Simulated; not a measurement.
A set of 12 reactions (ligand exchange), with CCSD(T)/CBS values in kJ/mol:

```
                                                                            reaction      ΔE
                                `[CH3][InH][CH2]Br` + HCl → `[CH3][InH][Cl]` + `CBr`  -147.5
`[F][GeH2][CH2][SiH3]` + `C[NH][AlH][OH]` → `C[NH][AlH][O][SiH3]` + `[CH3][GeH2][F]`  -110.9
                                          `CO[SiH2]CS` + `BN` → `BN[SiH2]OC` + CH₃SH   -50.8
                `[CH3][V](=[NH])([Cl])[Cl]` + H–F → `[CH3][V](=[NH])([F])[Cl]` + HCl     6.1
     `B[CH2][AlH][GeH3]` + `[CH3][AlH][SH]` → `[CH3][AlH][S][GeH3]` + `B[CH2][AlH2]`   -17.0
                    `[BH2][AlH][N](C)[SiH3]` + CH₃SH → `[BH2][AlH][S]C` + `CN[SiH3]`   -13.1
                                        `C#CSB[SiH2]C` + HBr → `C[SiH2]BBr` + `C#CS`   -18.9
                                           `CO[SiH](O)S` + H–F → `CO[SiH](F)S` + H₂O   -39.4
                                  `B[SiH2][SiH2]CF` + HBr → `B[SiH2]Br` + `FC[SiH3]`   -72.3
                                      `CO[SiH](O)C=O` + HCl → `CO[SiH](O)Cl` + `C=O`  -125.4
                           `[OH][In]([OH])[SH]` + CH₃OH → `C[O][In]([OH])[SH]` + H₂O     3.2
                                                   `F[Si]Cl` + H₂S → `S[Si]Cl` + H–F    65.0
```

Calculated with an electronic-structure code (gas phase, PBE0-D4/def2-TZVP geometries, no zero-point term in ΔE). CCSD(T)/CBS is the MP2 limit (def2-TZVPP, def2-QZVPP) plus CCSD(T) − MP2 in def2-TZVPP, frozen cores. Small cases extrapolate CCSD(T) itself. DFT in def2-TZVPP. B3LYP here is the variant with VWN-RPA as its local correlation; programs differ in this. Elements past krypton have def2 core potentials. For Br, Ge, In, V outer-core shells are correlated without core-valence functions, which leaves a few kJ/mol of doubt a bond. Scalar relativity is left out up to krypton. One conformer a species, not always the lowest. Close contacts that the SMILES don't draw, and that count in the energies: Br···In 3.07 Å in `[CH3][InH][CH2]Br`; F···B 1.84 Å in `B[SiH2][SiH2]CF`.

(1) Give the mean, mean absolute and largest difference (level minus CCSD(T)/CBS, kJ/mol) for: PBE-D4, PBE0-D4, B3LYP-D4, ωB97X-V, ωB97M-V, PBE, r2SCAN, HF/def2-TZVPP, CCSD/def2-TZVPP, CCSD(T)/def2-TZVPP, HF/def2-QZVPP, MP2/def2-QZVPP, HF/CBS(def2), CCSD/CBS(def2). (Estimate.)

The largest T1 diagnostic in the set is 0.031, for `[CH3][V](=[NH])([F])[Cl]` (customary mark 0.02).

CCSD(T)/CBS is a level of theory with its own doubt, and the functionals carry their triple-zeta basis error, so these figures describe this set and don't rank the functionals.

Answers

(1) The calculation gave: 
```json
{"level": "PBE-D4", "mean": "4.8", "mean absolute": "10.7", "largest": "26.3"}
{"level": "PBE0-D4", "mean": "1.8", "mean absolute": "7.4", "largest": "17.5"}
{"level": "B3LYP-D4", "mean": "-2.5", "mean absolute": "4.7", "largest": "-13.2"}
{"level": "ωB97X-V", "mean": "-1.7", "mean absolute": "4.9", "largest": "-19.9"}
{"level": "ωB97M-V", "mean": "-0.2", "mean absolute": "4.1", "largest": "-14.7"}
{"level": "PBE", "mean": "3.0", "mean absolute": "10.0", "largest": "19.2"}
{"level": "r2SCAN", "mean": "-0.3", "mean absolute": "6.3", "largest": "-16.4"}
{"level": "HF/def2-TZVPP", "mean": "-20.0", "mean absolute": "25.3", "largest": "-77.9"}
{"level": "CCSD/def2-TZVPP", "mean": "-2.0", "mean absolute": "4.7", "largest": "-14.9"}
{"level": "CCSD(T)/def2-TZVPP", "mean": "1.1", "mean absolute": "2.3", "largest": "5.3"}
{"level": "HF/def2-QZVPP", "mean": "-20.2", "mean absolute": "25.8", "largest": "-76.5"}
{"level": "MP2/def2-QZVPP", "mean": "2.7", "mean absolute": "7.2", "largest": "31.6"}
{"level": "HF/CBS(def2)", "mean": "-20.2", "mean absolute": "25.9", "largest": "-76.3"}
{"level": "CCSD/CBS(def2)", "mean": "-3.0", "mean absolute": "4.3", "largest": "-15.9"}
```

Wall times of runs on species here (2 to 14 atoms): PBE-D4/def2-TZVPP single point (41 runs), 0.2 to 4.6 s each on 2 to 4 threads; B3LYP-D4/def2-TZVPP single point (41 runs), 0.25 to 9 s each on 2 to 4 threads; CCSD(T)/def2-QZVPP single point (13 runs), 0.75 s to 2.2 min each on 2 to 4 threads, plus one NVIDIA H100 GPU for 2 of the runs; wB97M-V/def2-TZVPP single point (41 runs), 0.55 to 22 s each on 2 to 4 threads; PBE0-D4/def2-TZVP relaxation (41 runs), 0.6 s to 2.2 min each on 2 to 4 threads, plus one NVIDIA H100 GPU for 2 of the runs; PBE0-D4/def2-TZVP vibrational analysis (29 runs), 0.8 s to 4.9 min each on 2 to 4 threads. They ran on various AMD EPYC, Arm Neoverse and Intel Xeon processors (where recorded). Some hosts and some GPUs were shared, so the times are rough. The program was a development build.
